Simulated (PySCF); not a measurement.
**29Si chemical shifts**

One computed conformer, no solvent, relativity neglected, equivalent nuclei averaged. Shieldings: GIAO PBE0/pcSseg-1; coordinates at the GFN2-xTB level; PySCF.

Shieldings were converted by a linear fit to measured shifts: 29Si: δ = 279.94 − 0.822σ (rms 8.9 ppm, 72 shifts, 25.8 ppm with the 6 outliers that the fit left out vs TMS, solution or neat liquid). A few per cent of atoms miss by over 2 rms, more outside the fitted compound classes.

(1) Give the 29Si shifts of `[SiH3]CS[Si@@H](Cl)C1CC1`, `C[C@@H](F)[SiH2][SiH2]F`, `C[Si](C)(C)CF`, `ClCCO[SiH]1CCC1`.

(2) Order these by 29Si shift, lowest first.
A. C[Si](C)(C)CC(=O)Cl
B. CC/C=C/CO[SiH2]Cl
C. C=C[Si@@H](Cl)[C@H](C)OC
D. C/C([SiH3])=C(/Cl)CCO

Results:

(1) 
| compound | environment | δ (ppm) |
| --- | --- | --- |
| [SiH3:1][CH2:2][S:3][Si@@H:4]([Cl:5])[CH:6]1[CH2:7][CH2:8]1 | Si4: silicon bonded to C, Cl, S, H | 11.1 |
| [SiH3:1][CH2:2][S:3][Si@@H:4]([Cl:5])[CH:6]1[CH2:7][CH2:8]1 | Si1: silicon bonded to C, 3 H | -67.9 |
| [CH3:1][C@@H:2]([F:3])[SiH2:4][SiH2:5][F:6] | Si5: silicon bonded to F, Si, 2 H | 1.6 |
| [CH3:1][C@@H:2]([F:3])[SiH2:4][SiH2:5][F:6] | Si4: silicon bonded to C, Si, 2 H | -62.2 |
| C[Si](C)(C)CF | silicon bonded to 4 C | -8.7 |
| ClCCO[SiH]1CCC1 | silicon bonded to 2 C, O, H, in a 4-membered ring | -9.3 |

(2) D (-70.1 ppm, silicon bonded to C, 3 H), B (-23.5 ppm, silicon bonded to Cl, O, 2 H), C (-12.0 ppm, silicon bonded to 2 C, Cl, H), A (-0.7 ppm, silicon bonded to 4 C).

Time and hardware: 8 timed runs behind this (PBE0/pcSseg-1 NMR shielding; inputs of 14 to 19 atoms) took 15 s to 2 min of wall time each (median 52 s), on one thread of various Arm Neoverse and Intel Xeon processors (where recorded). Some hosts were shared with other jobs.
